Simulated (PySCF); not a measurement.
In(F)2(Cl)(HOMe) (CH4ClF2InO), SMILES CO.[F][In]([F])[Cl] (of its parts, which are bonded in the computed structure), neutral, multiplicity 1.

Geometry optimised at PBE0-D3(BJ)/def2-SVP. The structure was generated by enumeration; whether it is a known compound was not checked. The def2 effective core potentials stand for the cores of In; spin–orbit coupling is left out.

Method: PySCF with TDDFT-M06-2X/def2-SVPD.

Vertical excitations. 

Computed UV-visible absorptions:
```tsv
state	energy (eV)	λ (nm)	f	main pairs
S1	5.91	210	0.026	HOMO→LUMO 93 %
S2	5.97	208	0.022	HOMO−1→LUMO 93 %
S3	7.24	171	0.127	HOMO−3→LUMO 40 %, HOMO−4→LUMO 16 %, HOMO−2→LUMO 15 %, HOMO−7→LUMO 11 %
S4	7.34	169	0.061	HOMO−2→LUMO 34 %, HOMO−3→LUMO 24 %, HOMO−5→LUMO 18 %, HOMO−8→LUMO 7 %
S5	7.41	167	0.037	HOMO−4→LUMO 42 %, HOMO−5→LUMO 34 %
S6	7.48	166	0.050	HOMO−5→LUMO 28 %, HOMO−4→LUMO 24 %, HOMO−2→LUMO 23 %, HOMO−6→LUMO 12 %
S7	7.90	157	0.018	HOMO−6→LUMO 51 %, HOMO−7→LUMO 15 %, HOMO−2→LUMO 12 %
S8	8.05	154	0.017	HOMO−8→LUMO 27 %, HOMO−7→LUMO 20 %, HOMO−1→LUMO+1 10 %, HOMO−6→LUMO 9 %
S9	8.07	154	0.001	HOMO→LUMO+1 65 %, HOMO→LUMO+2 24 %
S10	8.53	145	0.168	HOMO−1→LUMO+1 45 %, HOMO−1→LUMO+2 12 %, HOMO−3→LUMO 9 %
T1	5.55	224	0	HOMO→LUMO 91 %
T2	5.62	221	0	HOMO−1→LUMO 91 %
T3	6.33	196	0	HOMO−3→LUMO 84 %
T4	6.93	179	0	HOMO−4→LUMO 77 %
```
Triplets are in the Tamm–Dancoff approximation, which puts them higher than full response would, so one can lie above its singlet here.
